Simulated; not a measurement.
Molecule: Si₅H₁₂, net charge 0, singlet state. SMILES: [SiH3][SiH]([SiH2][SiH3])[SiH3]

Atoms: Si1, Si2, Si3, Si4, Si5, H6, H7, H8, H9, H10, H11, H12, H13, H14, H15, H16, H17. Bonds: Si1-Si2, Si1-H6, Si1-H7, Si1-H8, Si2-Si3, Si2-H9, Si2-H10, Si3-Si4, Si3-Si5, Si3-H11, Si4-H12, Si4-H13, Si4-H14, Si5-H15, Si5-H16, Si5-H17.

Optimised bond lengths (Å) and angles (degrees) at several levels: HF/def2-TZVP with the program; SVWN5/def2-TZVP with the program; PBE/def2-TZVP with the program; r2SCAN/def2-TZVP with the program; B3LYP-D3(BJ)/def2-TZVP with the program; PBE0/def2-TZVP with the program; wB97X-V/def2-TZVP with the program.

```
coordinate  HF/def2-TZVP  SVWN5/def2-TZVP  PBE/def2-TZVP  r2SCAN/def2-TZVP  B3LYP-D3(BJ)/def2-TZVP  PBE0/def2-TZVP  wB97X-V/def2-TZVP
----------  ------------  ---------------  -------------  ----------------  ----------------------  --------------  -----------------
Si1-Si2            2.367            2.317          2.350             2.340                     [?]           2.341              2.341
Si1-H6             1.478            1.497          1.497             1.487                     [?]           1.488              1.485
Si2-Si3            2.373            2.319          2.353             2.342                     [?]           2.343              2.342
Si2-H9             1.482            1.500          1.500             1.490                     [?]           1.491              1.489
Si3-H11            1.485            1.502          1.503             1.493                     [?]           1.493              1.491
Si4-H14            1.478            1.497          1.497             1.487                     [?]           1.488              1.486
Si2-Si1-H6         110.5            112.5          111.0             111.3                     [?]           110.9              111.3
Si2-Si1-H7         110.3            108.5          110.1             109.6                     [?]           110.0              109.4
Si2-Si1-H8         110.1            109.8          109.9             110.0                     [?]           109.9              109.9
H6-Si1-H7          108.6            108.8          108.6             108.6                   108.8           108.7              108.7
H7-Si1-H8          108.6            108.3          108.5             108.5                   108.5           108.6              108.5
```

**Question.** What belongs in the gaps?

**Answer.** 
- Si1-Si2, B3LYP-D3(BJ)/def2-TZVP: 2.343
- Si1-H6, B3LYP-D3(BJ)/def2-TZVP: 1.483
- Si2-Si3, B3LYP-D3(BJ)/def2-TZVP: 2.344
- Si2-H9, B3LYP-D3(BJ)/def2-TZVP: 1.486
- Si3-H11, B3LYP-D3(BJ)/def2-TZVP: 1.488
- Si4-H14, B3LYP-D3(BJ)/def2-TZVP: 1.484
- Si2-Si1-H6, B3LYP-D3(BJ)/def2-TZVP: 111.7
- Si2-Si1-H7, B3LYP-D3(BJ)/def2-TZVP: 109.3
- Si2-Si1-H8, B3LYP-D3(BJ)/def2-TZVP: 109.7
